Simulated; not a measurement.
Consider the ligand exchange at a Ga–O bond: `OC#C[O][GaH2]` + `B[AsH]N` → `B[As](N)[GaH2]` + `OC#CO`.

Program: an electronic-structure code. Geometries: PBE0-D4/def2-TZVP. ΔE: electronic, gas phase. CCSD(T)/CBS adds triple-zeta CCSD(T) − MP2 to the extrapolated MP2 energy (def2 sets, frozen cores). Functionals use def2-TZVPP. B3LYP here is the variant with VWN-RPA as its local correlation; programs differ in this. For As, Ga outer-core shells are correlated without core-valence functions, which leaves a few kJ/mol of doubt a bond. Scalar relativity is left out up to krypton. Each species was taken in one conformer, which may not be the lowest.

(1) Is it downhill or uphill in electronic energy at CCSD(T)/CBS, and by how much? (Best estimate.)

(2) What do these levels give: PBE0-D4, B3LYP, r2SCANh, MP2/def2-SVP, CCSD(T)/def2-TZVPP, MP2/CBS(def2)? (Best estimate.)

(3) What do rigid-rotor, harmonic-oscillator terms from PBE0-D4/def2-TZVP frequencies (298.15 K, 1 bar) make of the CCSD(T)/CBS value? (Best estimate.)

Largest T1 diagnostic among the species: 0.016.

## Answers

(1) The calculation gave: Downhill: ΔE = -8.4 kJ/mol.

(2) The program gave: PBE0-D4 -16.9, B3LYP 2.0, r2SCANh -7.7, MP2/def2-SVP 2.9, CCSD(T)/def2-TZVPP -4.0, MP2/CBS(def2) -11.7 kJ/mol.

(3) Computed: ΔZPE = +7.7 kJ/mol, ΔH = +0.2 kJ/mol, ΔS = -12 J/(mol·K), ΔG = +3.8 kJ/mol.

At CCSD(T), def2-SVP lies +13.5 kJ/mol from the extrapolated value and def2-TZVPP +4.4 kJ/mol. From BLYP to BHLYP (50 % exact exchange), in def2-TZVPP and without D4, ΔE moves by +5.8 kJ/mol. In def2-TZVPP, CCSD(T) changes the Hartree–Fock value by −29.8 kJ/mol (the triples alone add −4.7 kJ/mol) and MP2 changes it by −33.1 kJ/mol.

Wall-clock times of runs on species here (6 to 10 atoms): PBE0-D4/def2-TZVPP single point (4 runs), 1.4 to 3.7 s each; CCSD(T)/def2-SVP single point (4 runs), 1.3 to 12 s each; PBE0-D4/def2-TZVP relaxation (4 runs), 17 to 91 s each; CCSD(T)/def2-TZVPP single point (4 runs), 23 s to 3.8 min each; PBE0-D4/def2-TZVP vibrational analysis (4 runs), 43 s to 2.7 min each. They ran on 2 to 4 threads of Arm Neoverse V1 or Arm Neoverse V2. The hosts were shared, and the program was a development build.
